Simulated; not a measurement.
Results of a calculation; reference values are marked as such.
Task: Successive ionisation energies (eV) of one element, from differences of total energies of ions in their ground configurations, starting at charge 44: 2316.3, 2383.5, 2451.2, 2565.1, 2635.3, 2705.9, 2777.2, 3052.3, 3121.3, 3190.4, 3259.7, 3568.5, 3643.6, 3846.8, 3921.3, 6365.4, 6524.6, 6685.2, 6847.2, 7010.7, 7175.4, 7507.0. Level of theory: Dirac Kohn-Sham, exchange-only PBE, spin-unpolarised, spherical densities, finite nucleus; open shells fill j = l - 1/2 first; Fermi nuclear charge, rms radius 5.6951 fm (a radial shooting solver on a logarithmic mesh with Libxc functionals). Which element is it?

Result: Francium (Z = 87). The first species listed is Fr44+ in [Kr] 4d7, the last Fr65+ in [Ar] 3d4.

Time and hardware: 23 timed runs behind this needed 0.07 to 0.12 s of wall time each (median 0.09 s), on one thread (processor not recorded).
